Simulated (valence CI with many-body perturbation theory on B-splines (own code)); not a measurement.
**E1 line list for Og³⁵⁺**

Computed by valence CI with perturbative core correlation (CI+MBPT): five valence electrons over a frozen Dirac-Fock core [Xe] 4f14 5d10, radial functions for each j: 7 s, 7 p, 7 d, 7 f, 4 g, 2 h, with the one-electron correlation potential Σ1 (screened to all orders), the two-electron term Σ2, the three-electron term Σ3, Breit, model QED; selected single and double excitations, second order for the rest, scaled by the run's own slope (own B-spline code, finite nucleus).

The last digits are not significant, and no measured levels were compared; by estimate large intervals hold to a few tenths of a per cent, small ones and those within an open d or f shell to about a per cent. Among the levels kept, up to 770 cm⁻¹ of a level comes from second order outside the variational space, and about a tenth of that is noise between levels of different J, which matters for small intervals. The start configuration was taken from a lighter ion of the sequence.

Lines 51 to 100 of 504 in falling wavelength, among levels below 372330 cm⁻¹, chosen from the strongest by gf and those to the six lowest levels. Wavelengths and rates use the calculated energies. Electric multipoles are in the length gauge, E1 and E2 with the static RPA response of the core. Weak lines are less certain than strong ones. Lines between different terms over intervals too small for the method are left out, as are lines whose strength nearly cancels. Where a level lies close to another of its J and parity, the split of strength between their lines is uncertain. The highest levels of a list are the least certain.

Levels are named by their leading jj configuration (3d3/2^4 stands for four electrons in 3d with j = 3/2), which in mixed levels can hold well under half, so a name can repeat and another be missing. Letters in brackets count levels of one name in rising energy.

| λ vac (Å) | Upper | Lower | A (s⁻¹) | log gf | Branch % |
| --- | --- | --- | --- | --- | --- |
| 1306 | (5f5/2^2 5f7/2^2 6s) J=15/2 [c] | (5f5/2^3 5f7/2^2) J=15/2 [d] | 3.57e+03 | -4.84 | 0.7 |
| 1294 | (5f5/2^2 5f7/2^2 6s) J=13/2 [e] | (5f5/2^3 5f7/2^2) J=13/2 [f] | 5.42e+03 | -4.72 | 0.7 |
| 1293 | (5f5/2^2 5f7/2^2 6s) J=7/2 [f] | (5f5/2^2 5f7/2^3) J=9/2 [a] | 6.54e+03 | -4.88 | 1.2 |
| 1283 | (5f5/2^2 5f7/2^2 6s) J=17/2 [b] | (5f5/2^3 5f7/2^2) J=17/2 [c] | 7.76e+03 | -4.46 | 9.6 |
| 1282 | (5f5/2^3 5f7/2^2) J=3/2 [c] | (5f5/2^4 6s) J=5/2 | 1.57e+04 | -4.81 | 47.1 |
| 1281 | (5f5/2^3 5f7/2 6s) J=3/2 [e] | (5f5/2^3 5f7/2^2) J=5/2 [e] | 2.33e+04 | -4.64 | 1.4 |
| 1279 | (5f5/2^3 5f7/2 6s) J=9/2 [f] | (5f5/2^3 5f7/2^2) J=11/2 [e] | 1.05e+04 | -4.59 | 1.4 |
| 1243 | (5f5/2^2 5f7/2^2 6s) J=13/2 [e] | (5f5/2^3 5f7/2^2) J=11/2 [g] | 6.92e+03 | -4.65 | 0.9 |
| 1238 | (5f5/2^2 5f7/2^3) J=7/2 [c] | (5f5/2^3 5f7/2 6s) J=9/2 [b] | 1.02e+04 | -4.73 | 12.6 |
| 1233 | (5f5/2^2 5f7/2^2 6s) J=7/2 [c] | (5f5/2^3 5f7/2^2) J=9/2 [g] | 8.13e+03 | -4.83 | 1.0 |
| 1229 | (5f5/2^2 5f7/2^3) J=9/2 [e] | (5f5/2^3 5f7/2 6s) J=11/2 [c] | 1.04e+04 | -4.63 | 12.2 |
| 1223 | (5f5/2^2 5f7/2^2 6s) J=9/2 [f] | (5f5/2^3 5f7/2^2) J=7/2 [g] | 8.25e+03 | -4.73 | 2.1 |
| 1199 | (5f5/2^2 5f7/2^2 6s) J=13/2 [c] | (5f5/2^3 5f7/2^2) J=11/2 [f] | 1.40e+04 | -4.38 | 6.7 |
| 1198 | (5f5/2^2 5f7/2^2 6s) J=15/2 [d] | (5f5/2^3 5f7/2^2) J=15/2 [d] | 3.93e+03 | -4.87 | 0.7 |
| 1190 | (5f5/2^2 5f7/2^2 6s) J=9/2 [f] | (5f5/2^2 5f7/2^3) J=11/2 [a] | 7.03e+03 | -4.83 | 1.8 |
| 1167 | (5f5/2^2 5f7/2^2 6s) J=1/2 [a] | (5f5/2^3 5f7/2^2) J=3/2 [d] | 5.68e+04 | -4.63 | 7.8 |
| 1136 | (5f5/2^2 5f7/2^3) J=13/2 [c] | (5f5/2^3 5f7/2 6s) J=15/2 [a] | 7.85e+03 | -4.67 | 23.4 |
| 1134 | (5f5/2^2 5f7/2^3) J=5/2 [f] | (5f5/2^3 5f7/2 6s) J=5/2 [d] | 2.97e+04 | -4.46 | 25.1 |
| 1134 | (5f5/2^2 5f7/2^2 6s) J=17/2 [c] | (5f5/2^3 5f7/2^2) J=17/2 [c] | 6.95e+03 | -4.62 | 6.2 |
| 1130 | (5f5/2^2 5f7/2^2 6s) J=13/2 [e] | (5f5/2^3 5f7/2^2) J=15/2 [d] | 6.18e+03 | -4.78 | 0.8 |
| 1121 | (5f5/2^2 5f7/2^3) J=17/2 [c] | (5f5/2^3 5f7/2 6s) J=17/2 | 6.23e+03 | -4.68 | 32.8 |
| 1101 | (5f5/2^2 5f7/2^2 6s) J=11/2 [d] | (5f5/2^3 5f7/2^2) J=9/2 [g] | 9.57e+03 | -4.68 | 2.4 |
| 1101 | (5f5/2^2 5f7/2^2 6s) J=13/2 [c] | (5f5/2^3 5f7/2^2) J=13/2 [e] | 1.08e+04 | -4.56 | 5.2 |
| 1093 | (5f5/2^3 5f7/2 6s) J=5/2 [f] | (5f5/2^3 5f7/2^2) J=7/2 [c] | 2.42e+04 | -4.59 | 2.3 |
| 1089 | (5f5/2^3 5f7/2 6s) J=9/2 [d] | (5f5/2^3 5f7/2^2) J=9/2 [a] | 6.81e+03 | -4.92 | 3.9 |
| 1083 | (5f5/2^2 5f7/2^2 6s) J=9/2 [e] | (5f5/2^3 5f7/2^2) J=11/2 [f] | 1.05e+04 | -4.73 | 2.0 |
| 1075 | (5f5/2^2 5f7/2^2 6s) J=11/2 [d] | (5f5/2^3 5f7/2^2) J=11/2 [f] | 1.42e+04 | -4.53 | 3.5 |
| 1074 | (5f5/2^2 5f7/2^2 6s) J=13/2 [d] | (5f5/2^3 5f7/2^2) J=11/2 [f] | 2.48e+04 | -4.22 | 2.7 |
| 1070 | (5f5/2^2 5f7/2^3) J=9/2 [g] | (5f5/2^3 5f7/2 6s) J=9/2 [d] | 8.21e+03 | -4.85 | 4.5 |
| 1062 | (5f5/2^3 5f7/2 6s) J=5/2 [b] | (5f5/2^4 5f7/2) J=3/2 [b] | 4.28e+04 | -4.36 | 18.5 |
| 1061 | (5f5/2^2 5f7/2^2 6s) J=15/2 [c] | (5f5/2^3 5f7/2^2) J=13/2 [e] | 8.09e+03 | -4.66 | 1.5 |
| 1051 | (5f5/2^3 5f7/2 6s) J=11/2 [e] | (5f5/2^3 5f7/2^2) J=11/2 [b] | 8.44e+03 | -4.78 | 1.6 |
| 1039 | (5f5/2^2 5f7/2^2 6s) J=7/2 [e] | (5f5/2^3 5f7/2^2) J=9/2 [g] | 2.70e+04 | -4.46 | 1.8 |
| 1038 | (5f5/2^2 5f7/2^2 6s) J=7/2 [c] | (5f5/2^3 5f7/2^2) J=9/2 [f] | 9.95e+03 | -4.89 | 1.2 |
| 1038 | (5f5/2^3 5f7/2^2) J=7/2 [d] | (5f5/2^4 6s) J=9/2 | 4.50e+04 | -4.24 | 54.1 |
| 1037 | (5f5/2^3 5f7/2^2) J=9/2 [d] | (5f5/2^4 6s) J=7/2 | 7.86e+03 | -4.90 | 27.9 |
| 1034 | (5f5/2^3 5f7/2^2) J=1/2 [c] | (5f5/2^4 6s) J=1/2 | 6.90e+04 | -4.65 | 65.8 |
| 1031 | (5f5/2^3 5f7/2^2) J=3/2 [d] | (5f5/2^4 6s) J=5/2 | 2.72e+04 | -4.76 | 40.9 |
| 1030 | (5f5/2^2 5f7/2^3) J=11/2 [e] | (5f5/2^3 5f7/2 6s) J=9/2 [b] | 6.17e+03 | -4.93 | 9.1 |
| 1025 | (5f5/2^2 5f7/2^3) J=9/2 [d] | (5f5/2^3 5f7/2 6s) J=9/2 [b] | 2.06e+04 | -4.49 | 20.5 |
| 1023 | (5f5/2^2 5f7/2^2 6s) J=9/2 [b] | (5f5/2^3 5f7/2^2) J=11/2 [e] | 8.18e+03 | -4.89 | 2.0 |
| 1015 | (5f5/2^3 5f7/2 6s) J=9/2 [f] | (5f5/2^3 5f7/2^2) J=11/2 [c] | 1.37e+04 | -4.67 | 1.8 |
| 1013 | (5f5/2^2 5f7/2^2 6s) J=13/2 [e] | (5f5/2^3 5f7/2^2) J=11/2 [f] | 1.50e+04 | -4.49 | 1.9 |
| 1008 | (5f5/2^2 5f7/2^2 6s) J=5/2 [b] | (5f5/2^3 5f7/2^2) J=7/2 [e] | 2.09e+04 | -4.72 | 3.4 |
| 1006 | (5f5/2^2 5f7/2^2 6s) J=17/2 [a] | (5f5/2^3 5f7/2^2) J=15/2 [c] | 5.45e+03 | -4.83 | 3.4 |
| 1001 | (5f5/2^2 5f7/2^3) J=11/2 [g] | (5f5/2^3 5f7/2 6s) J=13/2 [b] | 1.59e+04 | -4.54 | 19.7 |
| 1000 | (5f5/2^2 5f7/2^2 6s) J=3/2 [c] | (5f5/2^3 5f7/2^2) J=3/2 [d] | 5.70e+04 | -4.47 | 5.5 |
| 1000 | (5f5/2^3 5f7/2 6s) J=9/2 [a] | (5f5/2^4 5f7/2) J=11/2 [a] | 2.91e+04 | -4.36 | 45.5 |
| 996.4 | (5f5/2^2 5f7/2^2 6s) J=11/2 [a] | (5f5/2^3 5f7/2^2) J=13/2 [c] | 1.06e+04 | -4.72 | 7.4 |
| 988.8 | (5f5/2^2 5f7/2^2 6s) J=15/2 [d] | (5f5/2^3 5f7/2^2) J=13/2 [e] | 3.85e+04 | -4.04 | 7.0 |

Q: How does gf follow from A for the line at 1130 Å?

A: gf = 1.4992 × (2J+1)_upper × A / σ², with σ = 88522 cm⁻¹ and 2J+1 = 14: gf = 1.65e-05.

The run behind this took 21 min of wall time on one thread of Intel Xeon at 2.3 GHz. The host was shared, so the time is rough.
